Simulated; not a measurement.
Someone meant to run R2SCAN/def2-SV(P) on C$_{3}$H$_{7}$O (SMILES [CH2]C(C)O), doublet, at a GFN2-xTB geometry.

The input:
Input:
```yaml
crystal:
  atoms:
    - {symbol: O, position_ang: [-0.05892672, 1.35633054, -0.11322781]}
    - {symbol: C, position_ang: [-0.02863471, 0.02565496, 0.35439911]}
    - {symbol: H, position_ang: [0.82063304, 1.73921461, -0.02733603]}
    - {symbol: H, position_ang: [0.14012484, 0.02515463, 1.45324908]}
    - {symbol: C, position_ang: [-1.32028118, -0.61414156, 0.06029069]}
    - {symbol: C, position_ang: [1.14796001, -0.75883329, -0.27258888]}
    - {symbol: H, position_ang: [1.05098018, -0.75215105, -1.35533659]}
    - {symbol: H, position_ang: [-2.03739428, -0.10086714, -0.54501858]}
    - {symbol: H, position_ang: [2.09748678, -0.30189391, 0.00291482]}
    - {symbol: H, position_ang: [-1.53264840, -1.58991250, 0.44633478]}
    - {symbol: H, position_ang: [1.13796680, -1.78626957, 0.07840942]}
basis:
  gaussian:
    orbitals: def2-SV_P_.json
hamiltonian:
  xc: r2scan
magnetization: {spin_polarized: true, initial_magnetization: 1}
```
The basis file holds def2-SV(P) in the JSON format of the Basis Set Exchange.

Output, abridged:

```
Error: YAML parse error: error: line 2 column 3: crystal: missing field `lattice` (a structure is typed as `lattice` and `atoms`, a molecule's as `atoms` in Å alone, or read from a run's directory, `checkpoint`)
 --> <input>:2:3
  |
1 | crystal:
2 |   atoms:
  |   ^ crystal: missing field `lattice` (a structure is typed as `lattice` and `atoms`, a molecule's as `atoms` in Å alone, or read from a run's directory, `checkpoint`)
3 |     - {symbol: O, position_ang: [-0.05892672, 1.35633054, -0.113227…
4 |     - {symbol: C, position_ang: [-0.02863471, 0.02565496, 0.3543991…
  |
```

Q: Why isn't this the intended calculation, and what should change?

A: periodic was left out. The program stops before any SCF cycle: `Error: YAML parse error: error: line 2 column 3: crystal: missing field 'lattice' (a structure is typed as 'lattice' and 'atoms', a molecule's as 'atoms' in Å alone, or read from a run's directory, 'checkpoint')`. Mend: periodic: [false, false, false].
```diff
 crystal:
+  periodic: [false, false, false]
   atoms:
```
The mended run converges to -193.39750 Eh.
